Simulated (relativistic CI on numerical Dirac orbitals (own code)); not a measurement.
## Energy levels of Cm7+

Method of calculation: Dirac-Coulomb-Breit CI, separate exchange-only KLI orbitals for each configuration, model QED (radiative potential, 1s self-energy scaled to tabulated hydrogen-like ionisation energies), unscaled Slater integrals (own radial code, finite nucleus).

Configuration list (outside the closed core [Xe] 4f14 5d10): 5f⁵6s²6p⁴, 5f³6s²6p⁵7s, 5f⁴6s6p⁶. The list is cut by size and lacks configurations that can hold low levels.

| No. | Configuration | Term | J | E (cm⁻¹) | % | Landé g | jj configuration (%) |
| --- | --- | --- | --- | --- | --- | --- | --- |
| 1 | 5f⁵(6H°)6p⁴(3P) | ⁸G° | 1/2 | 0.0 | 67 | -1.076 | 5f5/2^4 5f7/2 6p3/2^2 (33) |
| 2 | 5f⁵(6H°)6p⁴(3P) | ⁸G° | 3/2 | 1610.1 | 64 | 0.885 | 5f5/2^4 5f7/2 6p3/2^2 (38) |
| 3 | 5f⁵(6H°)6p⁴(3P) | ⁸G° | 5/2 | 3821.5 | 57 | 1.139 | 5f5/2^4 5f7/2 6p3/2^2 (39) |
| 4 | 5f⁵(6H°)6p⁴(3P) | ⁸G° | 7/2 | 6617.2 | 49 | 1.222 | 5f5/2^4 5f7/2 6p3/2^2 (43) |
| 5 | 5f⁵(6H°)6p⁴(3P) | ⁸G° | 9/2 | 9275.8 | 36 | 1.257 | 5f5/2^3 5f7/2^2 6p3/2^2 (40) |
| 6 | 5f⁵(6H°)6p⁴(3P) | ⁸G° | 11/2 | 12158.1 | 28 | 1.285 | 5f5/2^3 5f7/2^2 6p3/2^2 (39) |
| 7 | 5f⁵(6F°)6p⁴(3P) | ⁸D° | 3/2 | 12902.9 | 54 | 2.483 | 5f5/2^4 5f7/2 6p3/2^2 (49) |
| 8 | 5f⁵(6F°)6p⁴(3P) | ⁸D° | 5/2 | 14358.4 | 40 | 1.784 | 5f5/2^4 5f7/2 6p3/2^2 (40) |
| 9 | 5f⁵(6H°)6p⁴(3P) | ⁸I° | 13/2 | 15247.8 | 22 | 1.305 | 5f5/2^3 5f7/2^2 6p3/2^2 (53) |
| 10 | 5f⁵(6F°)6p⁴(3P) | ⁸F° | 7/2 | 16325.8 | 29 | 1.537 | 5f5/2^3 5f7/2^2 6p3/2^2 (40) |
| 11 | 5f⁵(6F°)6p⁴(3P) | ⁸F° | 9/2 | 17570.2 | 25 | 1.397 | 5f5/2^3 5f7/2^2 6p3/2^2 (42) |
| 12 | 5f⁵(6H°)6p⁴(1D) | ⁶H° | 5/2 | 17774.9 | 20 | 0.827 | 5f5/2^5 6p3/2^2 (40) |
| 13 | 5f⁵(6H°)6p⁴(3P) | ⁸I° | 15/2 | 18411.6 | 34 | 1.312 | 5f5/2^3 5f7/2^2 6p3/2^2 (42) |
| 14 | 5f⁵(6H°)6p⁴(3P) | ⁶H° | 7/2 | 18528.0 | 19 | 0.905 | 5f5/2^4 5f7/2 6p3/2^2 (37) |
| 15 | 5f⁵(6H°)6p⁴(3P) | ⁶I° | 9/2 | 18856.7 | 22 | 1.093 | 5f5/2^4 5f7/2 6p3/2^2 (46) |
| 16 | 5f⁵(4F°)6p⁴(3P) | ⁶D° | 3/2 | 20342.6 | 26 | 1.259 | 5f5/2^5 6p3/2^2 (35) |
| 17 | 5f⁵(6F°)6p⁴(3P) | ⁸F° | 11/2 | 20430.4 | 19 | 1.294 | 5f5/2^3 5f7/2^2 6p3/2^2 (54) |
| 18 | 5f⁵(4F°)6p⁴(3P) | ⁶D° | 1/2 | 20688.8 | 54 | 2.705 | 5f5/2^4 5f7/2 6p3/2^2 (66) |
| 19 | 5f⁵(6H°)6p⁴(3P) | ⁸I° | 17/2 | 21376.9 | 55 | 1.307 | 5f5/2^2 5f7/2^3 6p3/2^2 (40) |
| 20 | 5f⁵(6H°)6p⁴(3P) | ⁸G° | 11/2 | 21585.7 | 16 | 1.279 | 5f5/2^4 5f7/2 6p3/2^2 (47) |
| 21 | 5f⁵(6F°)6p⁴(3P) | ⁸G° | 13/2 | 22236.9 | 24 | 1.294 | 5f5/2^3 5f7/2^2 6p3/2^2 (45) |
| 22 | 5f⁵(6H°)6p⁴(3P) | ⁸I° | 19/2 | 22832.2 | 65 | 1.322 | 5f5/2^2 5f7/2^3 6p3/2^2 (36) |
| 23 | 5f⁵(6F°)6p⁴(3P) | ⁸G° | 15/2 | 23786.3 | 35 | 1.328 | 5f5/2^3 5f7/2^2 6p3/2^2 (37) |
| 24 | 5f⁵(6H°)6p⁴(1D) | ⁶H° | 5/2 | 24249.6 | 17 | 1.057 | 5f5/2^4 5f7/2 6p3/2^2 (59) |
| 25 | 5f⁵(6F°)6p⁴(3P) | ⁸G° | 13/2 | 26041.0 | 20 | 1.318 | 5f5/2^3 5f7/2^2 6p3/2^2 (48) |
| 26 | 5f⁵(6H°)6p⁴(3P) | ⁶G° | 3/2 | 26168.8 | 41 | 0.438 | 5f5/2^4 5f7/2 6p3/2^2 (66) |
| 27 | 5f⁵(6F°)6p⁴(3P) | ⁶F° | 7/2 | 26447.6 | 15 | 1.242 | 5f5/2^4 5f7/2 6p3/2^2 (58) |
| 28 | 5f⁵6s²6p⁴ | ⁶F° | 9/2 | 27271.9 | 12 | 1.243 | 5f5/2^4 5f7/2 6p3/2^2 (41) |
| 29 | 5f⁵(4K°)6p⁴(3P) | ⁶I° | 7/2 | 29188.3 | 21 | 0.998 | 5f5/2^3 5f7/2^2 6p3/2^2 (51) |
| 30 | 5f⁵(6H°)6p⁴(3P) | ⁶G° | 5/2 | 29262.3 | 21 | 0.743 | 5f5/2^4 5f7/2 6p3/2^2 (41) |
| 31 | 5f⁵(6F°)6p⁴(3P) | ⁸G° | 15/2 | 30176.6 | 24 | 1.269 | 5f5/2^3 5f7/2^2 6p3/2^2 (37) |
| 32 | 5f⁵(6F°)6p⁴(3P) | ⁶G° | 11/2 | 30232.4 | 23 | 1.309 | 5f5/2^4 5f7/2 6p3/2^2 (41) |
| 33 | 5f⁵(4G°)6p⁴(3P) | ⁶F° | 1/2 | 31120.0 | 47 | -0.026 | 5f5/2^3 5f7/2^2 6p3/2^2 (45) |
| 34 | 5f⁵(4I°)6p⁴(3P) | ⁶I° | 17/2 | 31180.1 | 32 | 1.189 | 5f5/2^4 5f7/2 6p3/2^2 (55) |
| 35 | 5f⁵(6H°)6p⁴(3P) | ⁶I° | 9/2 | 31195.3 | 14 | 1.136 | 5f5/2^3 5f7/2^2 6p3/2^2 (39) |
| 36 | 5f⁵(6P°)6p⁴(3P) | ⁸D° | 9/2 | 32432.1 | 21 | 1.426 | 5f5/2^3 5f7/2^2 6p3/2^2 (59) |
| 37 | 5f⁵(6F°)6p⁴(3P) | ⁶G° | 13/2 | 32941.7 | 37 | 1.307 | 5f5/2^3 5f7/2^2 6p3/2^2 (40) |
| 38 | 5f⁵(4I°)6p⁴(3P) | ⁶H° | 7/2 | 33066.8 | 20 | 1.098 | 5f5/2^3 5f7/2^2 6p3/2^2 (37) |
| 39 | 5f⁵(4M°)6p⁴(3P) | ⁶L° | 11/2 | 33642.4 | 33 | 0.829 | 5f5/2^4 5f7/2 6p3/2^2 (64) |
| 40 | 5f⁵(6F°)6p⁴(3P) | ⁶F° | 5/2 | 33852.9 | 16 | 1.206 | 5f5/2^3 5f7/2^2 6p3/2^2 (46) |
| 41 | 5f⁵(4F°)6p⁴(1D) | ⁴G° | 5/2 | 34873.5 | 22 | 1.027 | 5f5/2^4 5f7/2 6p3/2^2 (45) |
| 42 | 5f⁵(4G°)6p⁴(3P) | ⁶F° | 3/2 | 34908.4 | 38 | 1.132 | 5f5/2^3 5f7/2^2 6p3/2^2 (58) |
| 43 | 5f⁵(6F°)6p⁴(1D) | ⁶H° | 7/2 | 34916.2 | 18 | 1.078 | 5f5/2^3 5f7/2^2 6p3/2^2 (45) |
| 44 | 5f⁵(6P°)6p⁴(3P) | ⁸P° | 7/2 | 35002.6 | 29 | 1.653 | 5f5/2^3 5f7/2^2 6p3/2^2 (61) |
| 45 | 5f⁵(6H°)6p⁴(3P) | ⁶G° | 11/2 | 35130.1 | 18 | 1.129 | 5f5/2^3 5f7/2^2 6p3/2^2 (49) |

Energies count from the lowest computed level; ° marks odd parity. Percentages are summed over parent terms; the parents shown are those of the largest component, closed shells are left out there. Filled j subshells are mostly left out of the jj labels.

The mean weight of the leading LS term, summed over parents, in these 45 levels is 31 %, and that of the leading jj configuration (from the same eigenvectors) 46 %, so jj coupling describes them better and the LS labels are nominal.

At this charge configurations can still be misplaced by up to about 7 % of their energy. Terms inside the open d or f shell come out 10 to 20 % too wide with unscaled integrals. Levels and lines within the n = 5 or 6 shells can be off by up to 10 % or somewhat more, and those that change n by about 2 %, since core polarisation is missing.

LS names give the leading component of a level, which can be under half, so a name can repeat, a term be missing and a line seem to break the LS rules.

The run behind this needed 4.6 s of wall time on one thread (processor not recorded).
